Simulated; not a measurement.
A set of 12 reactions (substitution), with CCSD(T)/CBS values in kJ/mol:

```
                                                                                  reaction     ΔE
                                           `CCC(C)C(C)=O` + `CCO` → `CCOC(=O)C(C)CC` + CH₄  -64.1
                                                `CCC(C)C(C)=O` + HBr → `CCC(C)Br` + `CC=O`   28.0
    `CCC(C)C(C)=O` + `[O]=[Mo](=[O])([OH])[F]` → `C[O][Mo](=[O])(=[O])[F]` + `CC(=O)C(C)C`   47.0
                                `C[CH2][Al]([CH3])[SH]` + `BO` → `BOCC` + `[CH3][AlH][SH]`   66.1
`C[CH2][Al]([CH3])[SH]` + `O[Si](O)([SiH3])Br` → `CO[Si](O)([SiH3])Br` + `C[CH2][AlH][SH]`   99.3
`CCC(C)C(C)=O` + `[CH3][Zr]([NH2])([OH])[OH]` → `C[O][Zr]([CH3])([NH2])[OH]` + `CCCC(C)=O`   56.0
            `CCC(C)C(C)=O` + `C[NH][SnH]([F])[Cl]` → `CC[N](C)[SnH]([F])[Cl]` + `CCC(C)=O`   17.8
          `CCC(C)C(C)=O` + `[OH][Ge]([F])([F])[F]` → `CC(=O)[O][Ge]([F])([F])[F]` + `CCCC`  -28.2
                        `CCC(C)C(C)=O` + `[OH][AlH][SH]` → `C[O][AlH][SH]` + `CC(=O)C(C)C`   65.1
                                                 `CCC(C)C(C)=O` + NH₃ → `CCC(C)N` + `CC=O`   60.5
                                           `CCC(C)C(C)=O` + `NBBr` → `CNBBr` + `CCCC(C)=O`   37.5
                               `CCC(C)C(C)=O` + `CCC(C)(C)O` → `CCC(C)(C)OC(C)=O` + `CCCC`  -40.0
```

Gas-phase electronic energies from the program, PBE0-D4/def2-TZVP geometries. CBS: MP2 limit from def2 TZ/QZ plus the TZ coupled-cluster correction, frozen cores. This one scheme is used for every species. Functionals use def2-TZVPP. B3LYP here is the variant with VWN-RPA as its local correlation; programs differ in this. def2 core potentials past Kr. For Br, Ge, Mo, Sn, Zr outer-core shells are correlated without core-valence functions, which leaves a few kJ/mol of doubt a bond. Scalar relativity is left out up to krypton. One conformer a species, not always the lowest. Close contacts that the SMILES don't draw, and that count in the energies: Ge···O 2.15 Å in `CC(=O)[O][Ge]([F])([F])[F]`.

Question: Give the mean, mean absolute and largest difference (level minus CCSD(T)/CBS, kJ/mol) for: PBE-D4, B3LYP-D4, ωB97X-V, B2PLYP, PBE, r2SCAN, PBE0, B3LYP, MP2/def2-TZVPP, SCS-MP2/def2-TZVPP, CCSD/def2-TZVPP, MP2/def2-QZVPP, HF/CBS(def2), CCSD/CBS(def2). (An estimate is asked.)

Answer: Computed: 
```csv
level,mean,mean absolute,largest
PBE-D4,-6.0,6.0,-17.1
B3LYP-D4,-6.9,6.9,-11.0
ωB97X-V,-5.0,5.8,-11.4
B2PLYP,-6.2,6.4,-10.2
PBE,-7.9,7.9,-21.6
r2SCAN,-5.8,6.1,-22.5
PBE0,-5.4,5.5,-17.1
B3LYP,-9.8,9.8,-16.1
MP2/def2-TZVPP,1.7,2.8,4.7
SCS-MP2/def2-TZVPP,-2.1,2.6,-4.5
CCSD/def2-TZVPP,-1.9,2.8,-4.8
MP2/def2-QZVPP,2.7,3.3,6.3
HF/CBS(def2),-10.7,11.5,-22.0
CCSD/CBS(def2),-0.1,1.3,2.6
```

The largest T1 diagnostic in the set is 0.025, for `[O]=[Mo](=[O])([OH])[F]` (customary mark 0.02).

CCSD(T)/CBS is a level of theory with its own doubt, and the functionals carry their triple-zeta basis error, so these figures describe this set and don't rank the functionals.

Wall times of runs on species here (2 to 23 atoms): PBE-D4/def2-TZVPP single point (34 runs), 0.3 to 25 s each on 2 to 5 threads, plus one NVIDIA H100 GPU for 12 of the runs; B3LYP-D4/def2-TZVPP single point (34 runs), 0.4 to 25 s each on 2 to 5 threads, plus one NVIDIA H100 GPU for 12 of the runs; wB97X-V/def2-TZVPP single point (34 runs), 0.75 to 25 s each on 2 to 5 threads, plus one NVIDIA H100 GPU for 12 of the runs; MP2/def2-QZVPP single point (28 runs), 3.5 to 55 s each on 2 to 5 threads, plus one NVIDIA H100 GPU for 13 of the runs; CCSD(T)/def2-TZVPP single point (34 runs), 0.55 s to 11 min each on 2 to 5 threads, plus one NVIDIA H100 GPU for 13 of the runs; PBE0-D4/def2-TZVP vibrational analysis (27 runs), 1.7 s to 6.4 min each on 2 to 4 threads, plus one NVIDIA H100 GPU for 5 of the runs. They ran on various AMD EPYC, Arm Neoverse and Intel Xeon processors (where recorded). Some hosts and some GPUs were shared with other jobs. The program was a development build.
